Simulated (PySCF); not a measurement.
# NMR parameters of Ag(py)(N(SiH3)2)

Ag(py)(N(SiH3)2), C5H11AgN2Si2, point group C1.

Geometry:
```tsv
atom	x (Å)	y (Å)	z (Å)
Ag1	-0.043	0.007	-0.691
N2	-0.019	-0.007	1.444
C3	1.140	-0.091	2.111
C4	1.201	-0.094	3.500
C5	0.016	-0.006	4.224
C6	-1.188	0.081	3.530
C7	-1.161	0.077	2.141
H8	2.048	-0.158	1.508
H9	2.169	-0.164	3.998
H10	0.030	-0.005	5.316
H11	-2.143	0.151	4.053
H12	-2.083	0.142	1.559
N13	-0.068	0.009	-2.726
Si14	-0.006	1.524	-3.537
Si15	-0.035	-1.506	-3.540
H16	1.269	1.753	-4.307
H17	-0.116	2.659	-2.558
H18	-1.117	1.707	-4.537
H19	-1.147	-1.662	-4.545
H20	-0.172	-2.641	-2.565
H21	1.237	-1.761	-4.306
```

GIAO calculations in PySCF 2.14.0 with density-fitted response routines on the PBE0-D3(BJ)/def2-SVP structure: isolated species, scalar relativity only through the core potential, equivalent atoms averaged; basis pcSseg-1 (def2-TZVP on Ag).

Task: Give the isotropic shieldings (ppm) with B3LYP, PBE0.

Result: 
| atoms | environment | B3LYP | PBE0 |
| --- | --- | --- | --- |
| Si14/Si15 | silicon bonded to N, 3 H | 396.0 | 405.2 |
| N2 | nitrogen bonded to 2 C, Ag | -30.1 | -22.6 |
| N13 | nitrogen bonded to Ag, 2 Si | 279.2 | 289.8 |
| C3/C7 | carbon bonded to C, N, H | 20.4 | 26.1 |
| C5 | carbon bonded to 2 C, H | 33.4 | 38.8 |
| C4/C6 | carbon bonded to 2 C, H | 47.7 | 53.3 |
| H8/H12 | hydrogen on a carbon bonded to C, N | 22.82 | 22.60 |
| H10 | hydrogen on a carbon bonded to 2 C | 23.50 | 23.24 |
| H9/H11 | hydrogen on a carbon bonded to 2 C | 23.95 | 23.69 |
| H16/H17/H18/H19/H20/H21 | hydrogen on a silicon bonded to N | 26.48 | 26.28 |
| HOMO–LUMO gap (eV) | – | 3.08 | 3.47 |

Task: And the chemical shifts, against references computed in the same way?

Result: 
```tsv
atoms	nucleus, reference	B3LYP	PBE0
Si14/Si15	²⁹Si, TMS	-58.1	-53.2
N2	¹⁵N, NH3	293.7	288.2
N13	¹⁵N, NH3	-15.7	-24.1
C3/C7	¹³C, TMS	158.9	158.3
C5	¹³C, TMS	145.8	145.6
C4/C6	¹³C, TMS	131.5	131.1
H8/H12	¹H, TMS	8.56	8.67
H10	¹H, TMS	7.88	8.03
H9/H11	¹H, TMS	7.43	7.57
H16/H17/H18/H19/H20/H21	¹H, TMS	4.90	4.99
```

Task: Which part of the shielding of Si14/Si15 depends on the functional?

Result: Diamagnetic: B3LYP 878, PBE0 878 ppm; paramagnetic: B3LYP -482, PBE0 -473 ppm. The diamagnetic part, set mainly by inner electrons, hardly moves; the paramagnetic part goes with low-lying magnetically allowed excitations and carries the spread.

Ag is described by an effective core potential, so it has no shielding of its own here; spin–orbit effects on the atoms bonded to it, which can be large, are absent, and the values of these neighbours are rough. Experimental scales use liquid or dissolved standards, which lie at an offset from isolated NH3 (liquid NH3: subtract about 20 ppm). Unscaled 15N shifts of sp2 nitrogen come out 20 to 40 ppm too high even then.

Wall times with 21 atoms in the input: B3LYP/pcSseg-1 Ag:def2-TZVP NMR shielding, 94 s; PBE0/pcSseg-1 Ag:def2-TZVP NMR shielding, 2.1 min. They ran on one thread of Arm Neoverse V1. This isn't a like-for-like benchmark. The hosts were shared with other jobs, which can slow a run.
